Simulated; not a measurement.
The same ligand exchange along the group F, Cl, Br.

Program: an electronic-structure code. Geometries: PBE0-D4/def2-TZVP. ΔE: electronic, gas phase. CCSD(T)/CBS is the MP2 limit (def2-TZVPP, def2-QZVPP) plus CCSD(T) − MP2 in def2-TZVPP, frozen cores. DFT in def2-TZVPP. def2 core potentials past Kr. For Br, Sn outer-core shells are correlated without core-valence functions, which leaves a few kJ/mol of doubt a bond. Scalar relativity is left out up to krypton. Each species was taken in one conformer, which may not be the lowest.

| reaction | PBE-D4 (kJ/mol) |
| --- | --- |
| `[F][Sn][O][SiH3]` + `C[SiH2]N` → `C[SiH2]N[SiH3]` + `[OH][Sn][F]` | 48 |
| `[SiH3][O][Sn][Cl]` + `C[SiH2]N` → `C[SiH2]N[SiH3]` + `[OH][Sn][Cl]` | 48 |
| `[SiH3][O][Sn][Br]` + `C[SiH2]N` → `C[SiH2]N[SiH3]` + `[OH][Sn][Br]` | 49 |

**Question.** Give the CCSD(T)/CBS values in the same order. (Best estimate.)

**Answer.** The calculation gave: 55, 56, 57 kJ/mol.

Largest T1 diagnostic: 0.018, for `[OH][Sn][F]`.

Wall-clock times of runs on species here: PBE0-D4/def2-TZVP vibrational analysis (7 runs), 15 s to 2.8 min each. They ran on 2 to 4 threads of various Arm Neoverse and Intel Xeon processors (where recorded). Some shared hosts; development build.
